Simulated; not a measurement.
Reactions of C3H9BO (`CBOCC`).

Computed with an electronic-structure code on PBE0-D4/def2-TZVP structures; ΔE is electronic, products minus reactants. CBS: MP2 limit from def2 TZ/QZ plus the TZ coupled-cluster correction, frozen cores. This one scheme is used for every species. Double bonds are as drawn, so ΔE can hold a change between cis and trans. Functionals use def2-TZVPP. Triplets are unrestricted, without spin–orbit coupling. Each species was taken in one conformer, which may not be the lowest.

```
                                   reaction  CCSD(T)/CBS(def2) (kJ/mol)
              `CBOCC` + H₂O → `CBO` + `CCO`                           ?
        `CBOCC` + `CBO` → `CB(C)O` + `CBOC`                         -33
              `CBOCC` + NH₃ → `CBOCN` + CH₄                          21
      `CBOCC` + `B1CN1` → `CCN1BC1` + `CBO`                         -33
          `CBOCC` + `NCS` → `CBSCN` + `CCO`                          37
`CBOCC` + `O/C=C\F` → `CB/C(F)=C\O` + `CCO`                           ?
             `CBOCC` + HCl → `CCOBCl` + CH₄                         -91
              `CBOCC` + H₂O → `CCOBO` + CH₄                        -128
              `CBOCC` + H–F → `CCOBF` + CH₄                           ?
       `CBOCC` → `BOCC` + `[CH2]` (triplet)                         486
```

Question: Fill in the missing values. (Best estimate.)

Answer: The calculation gave: `CBOCC` + H₂O → `CBO` + `CCO`: +10.9 kJ/mol; `CBOCC` + `O/C=C\F` → `CB/C(F)=C\O` + `CCO`: +128.0 kJ/mol; `CBOCC` + H–F → `CCOBF` + CH₄: -142.3 kJ/mol.

Largest T1 diagnostic: 0.013, for `B1CN1`.

Wall-clock times of runs on species here (2 to 14 atoms): PBE0-D4/def2-TZVPP single point (22 runs), 0.15 to 4.7 s each; PBE0-D4/def2-TZVP relaxation (22 runs), 0.65 to 88 s each; CCSD(T)/def2-TZVPP single point (22 runs), 0.25 s to 6.3 min each; PBE0-D4/def2-TZVP vibrational analysis (17 runs), 0.8 s to 5 min each. They ran on 2 to 4 threads of various AMD EPYC, Arm Neoverse and Intel Xeon processors (where recorded). Some hosts were shared, so the times are rough. The program was a development build.
